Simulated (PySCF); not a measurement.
Geometry (Å), X unknown:
```json
{"atom": "C1", "x": "-1.18", "y": "0.39", "z": "0.43"}
{"atom": "C2", "x": "-0.25", "y": "-0.69", "z": "-0.10"}
{"atom": "C3", "x": "1.05", "y": "-0.15", "z": "-0.69"}
{"atom": "C4", "x": "1.99", "y": "0.42", "z": "0.34"}
{"atom": "O5", "x": "1.87", "y": "0.41", "z": "1.51"}
{"atom": "X6", "x": "3.59", "y": "1.22", "z": "-0.49"}
{"atom": "H7", "x": "-2.11", "y": "-0.04", "z": "0.81"}
{"atom": "H8", "x": "-1.44", "y": "1.11", "z": "-0.36"}
{"atom": "H9", "x": "-0.71", "y": "0.95", "z": "1.26"}
{"atom": "H10", "x": "-0.75", "y": "-1.27", "z": "-0.88"}
{"atom": "H11", "x": "0.00", "y": "-1.40", "z": "0.71"}
{"atom": "H12", "x": "0.87", "y": "0.64", "z": "-1.44"}
{"atom": "H13", "x": "1.62", "y": "-0.93", "z": "-1.22"}
```

Total charge 0, multiplicity 1, PBE0-D3(BJ)/def2-SVP geometry.

GIAO shieldings of the other atoms, PBE0, dyall-v2z on X and pcJ-1 elsewhere, two-component X2C with screened spin–orbit coupling, gas phase (PySCF).

| atoms | spin-free (ppm) | with spin–orbit (ppm) |
| --- | --- | --- |
| O5 | -278.8 | -273.4 |
| C1 | 170.5 | 171.7 |
| C2 | 162.9 | 164.0 |
| C3 | 128.3 | 127.8 |
| C4 | -9.4 | 8.4 |
| H7/H8/H9 | 30.35 | 30.34 |
| H10/H11 | 29.95 | 30.02 |
| H12/H13 | 28.43 | 28.55 |

The difference holds spin–orbit coupling.

What is X, and roughly what is its own shielding with spin–orbit coupling?

Answers

X is bromine (Br); σ = 1891 ppm at X6. The compound is butanoyl bromide (SMILES CCCC(=O)Br).

Of two timed runs behind this (PBE0/pcJ-1 Br:dyall-v2z NMR shielding; inputs of 13 atoms), the shorter took 52 s of wall time and the longer 2.3 min, on one thread of Intel Xeon 6975P-C. The hosts were shared, so the times are rough.
